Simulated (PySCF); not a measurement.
## Electric field gradients of SMILES [SiH3]C[SiH2]Br, CH₇BrSi₂

Bonds (- single, = double, # triple, : aromatic): Si1-C2 1.887 Å, C2-Si3 1.868 Å, Si3-Br4 2.234 Å. Si1 carries H5, H6, H7; C2 carries H8, H9; Si3 carries H10, H11.

Calculated values (PySCF 2.14 with density-fitted X2C routines): field gradients with picture change, PBE0/pcJ-1 (dyall-v2z on Br, pcJ-1 with s functions decontracted on Si), two-component X2C with spin–orbit coupling (screened-nuclear two-electron part), isolated molecule, finite nuclei, structure from PBE0-D3(BJ)/def2-SVP.

Quadrupole moments (barn): 79Br 0.313. With this set bromine couplings come out about 5 to 10 % above microwave values.

(1) Give Vzz, the asymmetry η and eQq/h.

(2) Where would the pure NQR of 79Br at Br4 lie?

(3) What do the heavy atoms' gradients become without picture change, and without relativity?

Results:

(1) 
```tsv
nucleus	atoms	Vzz (au)	η	eQq/h (MHz)
79Br	Br4	4.966	0.02	365.2
```

(2) I = 3/2: ν = ½|eQq/h|(1 + η²/3)^½ = 183 MHz, an estimate for the free molecule; solids mostly lie some per cent lower.

(3) 
```csv
atoms,with picture change,without,non-relativistic
Br4,4.966,5.131,4.630
```

Vzz in au. Without picture change the untransformed operator acts on decoupled orbitals, whose amplitude near the nucleus is too large.

Of two timed runs behind this (inputs of 11 atoms), the shorter took 51 s of wall time and the longer 3 min, on one thread of Arm Neoverse V1. The hosts were shared with other jobs.
